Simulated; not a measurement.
Ba3+, configuration [Kr] 4d10 5s2 5p5.

All-electron calculation, scalar-relativistic Kohn-Sham, BLYP, spin-polarised, spherical densities, finite nucleus; open shells are filled with parallel spins first (spin-orbit coupling, left out, can overturn this in heavy ions); Fermi nuclear charge, rms radius 4.8378 fm. Program: a radial shooting solver on a logarithmic mesh with Libxc functionals.

Energy parts (hartree):
part                       energy
total                  -8134.0590
kinetic                 8586.6029
electron-nucleus      -19631.1098
Hartree                 3107.8991
exchange-correlation    -197.4513

Orbitals (lengths in bohr, moments of r in powers of bohr; r(90%) holds 90 % of the orbital's charge):
orbital  occ.  eigenvalue (hartree)  r(90%)
1s up       1             -1370.299  0.0461
1s down     1             -1370.297  0.0461
2s up       1             -217.3940   0.170
2s down     1             -217.3929   0.170
2p up       3             -195.0639   0.157
2p down     3             -195.0620   0.157
3s up       1             -46.62473   0.429
3s down     1             -46.62287   0.429
3p up       3             -39.46549   0.435
3p down     3             -39.46337   0.435
3d up       5             -29.05984   0.417
3d down     5             -29.05780   0.417
4s up       1              -9.89479   0.969
4s down     1              -9.89058   0.968
4p up       3              -7.58413    1.04
4p down     3              -7.57985    1.04
4d up       5              -4.22877    1.21
4d down     5              -4.22312    1.20
5s up       1              -2.13180    2.29
5s down     1              -2.10302    2.29
5p up       3              -1.55522    2.65
5p down     2              -1.52598    2.66

The highest occupied level is 5p down at -41.524 eV. The density falls to 0.001 e/bohr^3 at r = 3.57 bohr. Spin moment in Bohr magnetons: 1. The electron density at the nucleus is 3.345e+05 e/bohr^3 (large components only).

Time and hardware: the run behind this took 0.29 s on one thread (processor not recorded).
